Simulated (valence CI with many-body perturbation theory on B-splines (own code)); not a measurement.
## Questions on Pu V

Method: valence CI with perturbative core correlation (CI+MBPT): four valence electrons over a frozen Dirac-Fock core [Rn], a basis of 8 s, 8 p, 9 d, 9 f, 6 g, 3 h, 2 i functions for each j, with the one-electron correlation potential Σ1, the two-electron term Σ2, the three-electron term Σ3, Breit, model QED; the open f shell's mean field enters the energy denominators; selected CI, second order for the rest, scaled by the run's own slope (own B-spline code, finite nucleus).

Against measured spectra of neutral and singly charged lanthanides and actinides this method errs by a few hundred cm⁻¹ within a configuration and by up to about 5,000 between configurations. No measured levels were compared; by estimate terms of the open shell hold to a few per cent of their energy, and close levels can change places. Core correlation moves these levels by up to 7100 cm⁻¹, and in measured spectra 5 to 20 % of such shifts remained as error; rates that hang on mixing are uncertain with them. Among the levels kept, up to 380 cm⁻¹ of a level comes from second order outside the variational space, and about a tenth of that is noise between levels of different J, which matters for small intervals. Only levels of the ground parity were solved; by the run's estimate the other parity begins above the list, which can be wrong where configurations are misplaced.

Names give the largest LS component (configuration and term), which can be under half, so a name can repeat, a term be missing and a line seem to break the LS rules; names also repeat where a configuration has a term twice.

Rates and lifetimes use the calculated energies. Strong lines usually hold to 10 to 20 %, long lifetimes can be off by a factor of two.

(1) What is the ground level?

(2) What is the ionisation energy?

(3) How well does LS coupling describe the low levels?

(4) Name the longest-lived excited levels whose lifetime is computed, and their main decay.

Results:

(1) 5f⁴ ⁵I_4, composition 78 % 5f⁴ ⁵I + 18 % 5f⁴ ³H, g = 0.648.

(2) 51.254 eV; NIST lists 49 ± 1.9 eV (theoretical).

(3) Among the lowest 20 levels the leading LS term, summed over configurations, holds 58 % on average. For single configurations the figures are 58 % in LS and 67 % in jj coupling. Terms mix most in the J = 2 level at 23504 cm⁻¹, where the leading one holds 24 %.

(4) 5f⁴ ⁵F_2 at 9958 cm⁻¹ lives 1010 s, mostly by E2 to 5f⁴ ⁵I_4.

Timing: the calculation behind this took 11 min on one thread of Intel Xeon at 2.3 GHz. The host was shared with other jobs.
